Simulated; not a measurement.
C$_{8}$H$_{8}$Ni, SMILES `[C@H]12[C@@H]3[C@@H]4[C@@H]5[C@H]1[Ni]234516[C@H]2[C@@H]1[C@H]26`. Charge 0, multiplicity 1. The structure was optimised at the PBE0-D4/def2-TZVP level.

```xyz
17

C     0.918    1.386   -0.795
C     1.322    0.114   -1.281
C     1.704   -0.681   -0.173
C     1.543    0.101    1.004
C     1.061    1.376    0.618
Ni   -0.332   -0.116    0.032
C    -2.157    0.030    0.529
C    -1.986   -0.773   -0.626
C    -1.678   -1.298    0.655
H     0.574    2.215   -1.393
H     1.327   -0.195   -2.315
H     2.058   -1.700   -0.215
H     1.752   -0.220    2.013
H     0.834    2.195    1.284
H    -2.794    0.768    0.983
H    -2.414   -1.018   -1.582
H    -1.733   -2.184    1.263
```

Problem. What is the dipole moment at PBE/def2-TZVPP? (Best estimate.)

Solution. The program gave: 1.50 D, with components (-1.41, -0.49, 0.13) D in this frame, pointing from negative to positive charge.

Problem. And with r2SCAN, B3LYP, ωB97M-V? (Estimate.)

Solution. Computed: r2SCAN 1.56 D, B3LYP 1.71 D, ωB97M-V 2.04 D.

Problem. Give the Mulliken charges with PBE, B3LYP, ωB97M-V in def2-TZVPP. (Best estimate.)

Solution. Computed: 
```json
{"atom": "C1", "PBE": "-0.16", "B3LYP": "-0.19", "ωB97M-V": "-0.18"}
{"atom": "C2", "PBE": "-0.18", "B3LYP": "-0.21", "ωB97M-V": "-0.20"}
{"atom": "C3", "PBE": "-0.16", "B3LYP": "-0.19", "ωB97M-V": "-0.19"}
{"atom": "C4", "PBE": "-0.16", "B3LYP": "-0.20", "ωB97M-V": "-0.19"}
{"atom": "C5", "PBE": "-0.18", "B3LYP": "-0.21", "ωB97M-V": "-0.20"}
{"atom": "Ni6", "PBE": "0.41", "B3LYP": "0.48", "ωB97M-V": "0.40"}
{"atom": "C7", "PBE": "-0.15", "B3LYP": "-0.17", "ωB97M-V": "-0.15"}
{"atom": "C8", "PBE": "-0.15", "B3LYP": "-0.17", "ωB97M-V": "-0.16"}
{"atom": "C9", "PBE": "-0.13", "B3LYP": "-0.16", "ωB97M-V": "-0.14"}
{"atom": "H10", "PBE": "0.10", "B3LYP": "0.11", "ωB97M-V": "0.11"}
{"atom": "H11", "PBE": "0.10", "B3LYP": "0.11", "ωB97M-V": "0.11"}
{"atom": "H12", "PBE": "0.10", "B3LYP": "0.11", "ωB97M-V": "0.11"}
{"atom": "H13", "PBE": "0.10", "B3LYP": "0.11", "ωB97M-V": "0.11"}
{"atom": "H14", "PBE": "0.10", "B3LYP": "0.11", "ωB97M-V": "0.11"}
{"atom": "H15", "PBE": "0.12", "B3LYP": "0.15", "ωB97M-V": "0.14"}
{"atom": "H16", "PBE": "0.12", "B3LYP": "0.15", "ωB97M-V": "0.15"}
{"atom": "H17", "PBE": "0.12", "B3LYP": "0.15", "ωB97M-V": "0.14"}
```

B3LYP here is the variant with VWN-RPA as its local correlation; programs differ in this.

Wall-clock times of runs on this molecule (17 atoms): PBE0-D4/def2-TZVPP single point, 5.5 s; B97M-V/def2-TZVPP single point, 6 s; wB97M-V/def2-TZVPP single point, 8.5 s; PBE0-D4/def2-TZVP relaxation, 22 s. They ran on one NVIDIA H100 GPU, with 4 threads of AMD EPYC 7R13. The hosts and some GPUs were shared, so the times are rough. The program was a development build.
